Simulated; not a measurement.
Isolated molecules relaxed with PBE0-D4/def2-TZVP; ΔE leaves out vibrations. CCSD(T)/CBS is the MP2 limit (def2-TZVPP, def2-QZVPP) plus CCSD(T) − MP2 in def2-TZVPP, frozen cores. This one scheme is used for every species. DFT in def2-TZVPP. Each species was taken in one conformer, which may not be the lowest.

Reaction (ligand exchange at the Al–O bond): `C[CH2][Al]([OH])[Cl]` + HCl → `C[CH2][Al]([Cl])[Cl]` + H₂O

**Question.** Is it downhill or uphill in electronic energy at CCSD(T)/CBS, and by how much? (An estimate is asked.)

**Answer.** Computed: Downhill: ΔE = -26.9 kJ/mol.

**Question.** What do these levels give: ωB97M-V, BLYP, r2SCAN, r2SCANh, SCS-MP2/def2-QZVPP, MP2/CBS(def2)? (An estimate is asked.)

**Answer.** Computed: ωB97M-V -24.0, BLYP -16.5, r2SCAN -24.2, r2SCANh -25.2, SCS-MP2/def2-QZVPP -24.1, MP2/CBS(def2) -29.3 kJ/mol.

Largest T1 diagnostic among the species: 0.010.

At CCSD(T), def2-SVP lies +5.1 kJ/mol from the extrapolated value and def2-TZVPP +5.3 kJ/mol. From PBE to PBE0 (25 % exact exchange), in def2-TZVPP and without D4, ΔE moves by −3.3 kJ/mol.

Wall-clock times of runs on species here (2 to 11 atoms): CCSD(T)/def2-QZVPP single point (2 runs), 0.95 to 1.4 s each on 2 threads; PBE0-D4/def2-TZVP vibrational analysis (4 runs), 0.8 s to 3.2 min each on 2 to 4 threads. They ran on Arm Neoverse V2 or Intel Xeon Platinum 8259CL (where recorded). Some hosts were shared, and the program was a development build.
